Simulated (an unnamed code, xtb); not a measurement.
## Two structures of C2H10AlNSi

We compare I, `[CH3][Al]([NH2])[CH2][SiH3]`, a singlet, with II, a singlet given by its coordinates. Both are isolated molecules in the gas phase, relaxed with r2SCAN-D4/def2-SVP; the shapes shown needn't be the lowest conformers.

I (Å):

```yaml
atoms:
  - { symbol: C, position_ang: [-2.1055, -1.0777, -1.1929] }
  - { symbol: C, position_ang: [1.0009, 0.1951, -0.5124] }
  - { symbol: Al, position_ang: [-0.4738, -0.1620, -1.7550] }
  - { symbol: N, position_ang: [-0.3191, 0.4197, -3.4290] }
  - { symbol: Si, position_ang: [0.5590, 1.3703, 0.8769] }
  - { symbol: H, position_ang: [-2.6704, -0.4621, -0.4700] }
  - { symbol: H, position_ang: [-2.7884, -1.3055, -2.0279] }
  - { symbol: H, position_ang: [-1.8877, -2.0283, -0.6755] }
  - { symbol: H, position_ang: [-1.0282, 0.3168, -4.1493] }
  - { symbol: H, position_ang: [0.4803, 0.9121, -3.8165] }
  - { symbol: H, position_ang: [1.8751, 0.5976, -1.0565] }
  - { symbol: H, position_ang: [1.3205, -0.7581, -0.0489] }
  - { symbol: H, position_ang: [0.1109, 2.6920, 0.3295] }
  - { symbol: H, position_ang: [1.6960, 1.6387, 1.8151] }
  - { symbol: H, position_ang: [-0.5729, 0.8198, 1.6894] }
```

II (Å):

```
atom    x (Å)    y (Å)    z (Å)
   C  -0.0622   0.5599   0.9127
   C  -1.4337  -2.3657  -0.0764
  Al  -1.6247  -0.4308   0.2635
   N  -0.1520   0.6433  -0.6134
  Si  -0.0447  -2.7881  -1.2461
   H   0.6554   0.2504  -1.0991
   H  -0.3094   1.5871  -0.9657
   H  -0.1016   1.5620   1.3597
   H   0.8693   0.0565   1.2053
   H  -3.0089   0.3405   0.1138
   H  -1.2543  -2.8877   0.8825
   H  -2.3758  -2.7739  -0.4859
   H  -0.3016  -2.2197  -2.6098
   H   0.2082  -4.2554  -1.4146
   H   1.2487  -2.1824  -0.7744
```

Close contacts (Å): C1–Al3 1.96, C1–N4 1.53, C2–Al3 1.97, C2–Si5 1.86, Al3–N4 2.02, C1–H8 1.10, C1–H9 1.10, C2–H11 1.11, C2–H12 1.11, Al3–H10 1.59, N4–H6 1.02, N4–H7 1.02, Si5–H13 1.50, Si5–H14 1.50, Si5–H15 1.50.

Task: Estimate E(II) − E(I) at the level CCSD(T)/def2-SVP + ΔMP2/def2-TZVPP.

Result: Calculated at CCSD(T)/def2-SVP + ΔMP2/def2-TZVPP: E(II) − E(I) = +152.0 kJ/mol, so structure I lies lower.

The same difference at several levels:

```tsv
level	geometry	E(II) − E(I) (kJ/mol)	departure from the last row (kJ/mol)	job, with rough time for the two
GFN2-xTB	GFN2-xTB	+80.9	−71.0	optimisation
HF/STO-3G	GFN2-xTB	+158.1	+6.1	single point, 1.1 s
r2SCAN-D4/def2-SVP//GFN2-xTB	GFN2-xTB	+152.6	+0.6	single point, 9.9 s
r2SCAN-D4/def2-SVP	r2SCAN-D4/def2-SVP	+140.5	−11.5	optimisation, 5.1 min
HF/def2-SVP	r2SCAN-D4/def2-SVP	+148.8	−3.2	part of the CCSD(T) run
MP2/def2-SVP	r2SCAN-D4/def2-SVP	+142.4	−9.5	part of the CCSD(T) run
CCSD(T)/def2-SVP	r2SCAN-D4/def2-SVP	+135.5	−16.5	single point
CCSD(T)/def2-SVP + ΔMP2/def2-TZVPP	r2SCAN-D4/def2-SVP	+152.0		single point, 1.9 min
```

None of the levels shown reverses the order. The largest departure from CCSD(T)/def2-SVP + ΔMP2/def2-TZVPP is that of GFN2-xTB, 71.0 kJ/mol. A small imaginary or near-zero mode remains, so no thermal terms are given. The last row adds to CCSD(T) the change of the MP2 difference between the two basis sets, here +16.5 kJ/mol, a large step that makes the value less sure.

The correlated steps freeze 13 core orbitals. Codes used: unnamed code, xtb 6.7.1; the last row on 2 threads of AMD EPYC (Zen 3) on a shared host.
